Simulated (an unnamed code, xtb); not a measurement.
One start, two levels: TiO(OH)2, start shape: pyramidal, angles summing to 284°.

```xyz
6

Ti     0.3786     0.9626     0.7393
O     -0.0558     1.5393    -1.2150
O     -1.5631    -0.2701     1.0015
H     -2.1130    -0.3432     0.2057
O      1.6657    -0.8559     0.1110
H      1.6877    -1.0328    -0.8425
```
Charge 0, spin multiplicity 1.

With GFN2-xTB (xtb) the first stationary point (minimum) lies 94.5 kcal/mol below the start; the intended bonds are there, in a shape that is trigonal planar; point group Cs.

### Question
What does PBE0/def2-TZVP, restricted (unnamed code) give from the same start?

### Answer
The same connectivity: the first stationary point (minimum) lies 167.3 kcal/mol below the start; the intended bonds are there, in a shape that is trigonal planar; point group Cs.
Bond lengths (Å): Ti1–O2 1.605, Ti1–O3 1.828, Ti1–O5 1.828, O3–H4 0.958, O5–H6 0.958; angles (°): O2–Ti1–O3 118.3, O2–Ti1–O5 118.3, O3–Ti1–O5 123.1, Ti1–O3–H4 131.3, Ti1–O5–H6 131.3.  Bonds are judged by distance (1.2 times the sum of covalent radii, 1.32 for bridging hydrogen, 1.5 where pieces are held stiffly; atoms across a flat four-ring of two O, N, S or halogen bridges, and doubly bridged s-block atoms, are not joined).
